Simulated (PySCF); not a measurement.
Metal series M(NH3)4 2+, each in one or more spin states. Gas-phase values, no solvent. Multiplicities are imposed; where one is given, others were not computed.

These are TPSSh-D3(BJ)/def2-TZVP // PBE-D3(BJ)/def2-SVP in PySCF 2.14.0 values and carry that method's errors. 

A: M = Mn, multiplicity 6
B: M = Co, multiplicity 2
C: M = Ir, multiplicity 2 ([Ir(NH3)4]2+)
D: M = Cu, multiplicity 2
E: M = Co, multiplicity 4 ([Co(NH3)4]2+ (lower quartet))
F: M = Fe, multiplicity 5 ([Fe(NH3)4]2+ (lower quintet))

Which member has the highest spin population on the central atom (Mulliken)?

A (4.97); next is F (3.88).
